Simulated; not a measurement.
Start from `C=C[SiH2]Cl` and change one element to get `C=C[SiH2]I`.

PBE0-D4/def2-TZVP geometries, multiplicity 1. Each molecule was computed in one conformer, which needn't be the lowest.

Elements past krypton have def2 core potentials.

| property | `C=C[SiH2]Cl` |
| --- | --- |
| LUMO energy (ωB97M-V/def2-TZVPP) / eV | 1.16 |
| HOMO energy (PBE/def2-TZVPP) / eV | -7.22 |
| size of the dipole moment (B3LYP/def2-TZVPP) / D | 1.92 |
| LUMO energy (B3LYP/def2-TZVPP) / eV | -1.13 |
| HOMO energy (B3LYP/def2-TZVPP) / eV | -8.13 |
| HOMO energy (PBE0/def2-TZVPP) / eV | -8.38 |

Question: Give the same properties after the change, and the shifts. (Best estimate.)

Answer: the program gave:
| property | `C=C[SiH2]I` | shift |
| --- | --- | --- |
| LUMO energy (ωB97M-V/def2-TZVPP) / eV | 0.84 | -0.32 |
| HOMO energy (PBE/def2-TZVPP) / eV | -6.40 | 0.82 |
| size of the dipole moment (B3LYP/def2-TZVPP) / D | 1.95 | 0.03 |
| LUMO energy (B3LYP/def2-TZVPP) / eV | -1.33 | -0.20 |
| HOMO energy (B3LYP/def2-TZVPP) / eV | -7.27 | 0.86 |
| HOMO energy (PBE0/def2-TZVPP) / eV | -7.52 | 0.86 |

With PBE0 the HOMO rises by 0.86 eV and the LUMO falls by 0.21 eV, so the gap narrows by about 1.07 eV. PBE moves the HOMO by 0.82 eV and ωB97M-V by 0.97 eV. Dipoles are sizes alone; their direction can turn.

B3LYP here is the variant with VWN-RPA as its local correlation; programs differ in this.

Spin–orbit coupling is left out; it splits and shifts lone-pair levels of the heavy atoms by tenths of an eV.

Positive LUMOs are unbound, so they and the gaps depend on the basis.

Wall times of runs on species here (9 atoms): PBE0-D4/def2-TZVPP single point (2 runs), 2.6 to 4.2 s each; B97M-V/def2-TZVPP single point (2 runs), 9 to 13 s each; wB97M-V/def2-TZVPP single point (2 runs), 10 to 17 s each; PBE0-D4/def2-TZVP relaxation (2 runs), 30 to 43 s each; PBE0-D4/def2-TZVP vibrational analysis (2 runs), 1.8 to 2.8 min each. They ran on 2 to 4 threads of Arm Neoverse V1 (where recorded). Some hosts were shared, so the times are rough. The program was a development build.
